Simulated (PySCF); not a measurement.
## The second ionisation energy along the noble gases

Calculated with PySCF 2.14 from differences of total energies of unrestricted determinants, without spin-orbit coupling. Values in eV. The last column holds reference values (NIST; (s) semi-empirical, (t) theoretical, else measured). Unmarked ones compare directly (S terms, centres of terms, or small fine structure); those marked * lie between the lowest fine-structure levels and include a spin-orbit shift.

| element | configurations | UHF | LDA | PBE | PBE0 | r2SCAN | SCS-MP2 (valence) | reference |
| --- | --- | --- | --- | --- | --- | --- | --- | --- |
| He (aug-cc-pVQZ with one added diffuse shell each of s, p, d, f type, non-relativistic) | 1s1 → no electrons | 54.418 | 52.832 | 54.249 | 54.329 | 54.422 | n/a | 54.418 (t) |
| Ne (aug-cc-pVQZ with one added diffuse shell each of s, p, d, f, g type, non-relativistic) | [He] 2s2 2p5 → [He] 2s2 2p4 | 39.268 | 41.442 | 41.143 | 41.006 | 41.133 | 40.904 | 40.963 * |
| Ar (aug-cc-pV(Q+d)Z with one added diffuse shell each of s, p, d, f, g type, non-relativistic) | [Ne] 3s2 3p5 → [Ne] 3s2 3p4 | 26.372 | 27.833 | 27.597 | 27.611 | 27.668 | 27.517 | 27.630 * |
| Kr (aug-cc-pVQZ-PP with one added diffuse shell each of s, p, d, f, g type with ECP10MDF, ECP) | [Ar] 3d10 4s2 4p5 → [Ar] 3d10 4s2 4p4 | 23.232 | 24.551 | 24.247 | 24.300 | 24.397 | 24.222 | 24.360 * |
| Xe (aug-cc-pVQZ-PP with one added diffuse shell each of s, p, d, f, g type with ECP28MDF, ECP) | [Kr] 4d10 5s2 5p5 → [Kr] 4d10 5s2 5p4 | 20.068 | 21.369 | 21.052 | 21.101 | 21.120 | 20.953 | 20.975 (s) * |
| Rn (aug-cc-pVQZ-PP with one added diffuse shell each of s, p, d, f, g type with ECP60MDF, ECP) | [Xe] 4f14 5d10 6s2 6p5 → [Xe] 4f14 5d10 6s2 6p4 | 18.833 | 20.162 | 19.818 | 19.857 | 19.814 | 19.668 | 18.99 ± 0.06 (t) * |

For a one-electron ion UHF is exact up to the basis, with infinite nuclear mass and no QED.

For Rn a determinant mixes LS terms or the coupling is close to jj, so these rows are model values.

"Valence" correlates the outer s and p shells and, in groups 3 to 12 and the f block, the outer d or f shell, open or full, or the next shell where the ion has no valence electron left; the wider scheme adds the next inner shell.
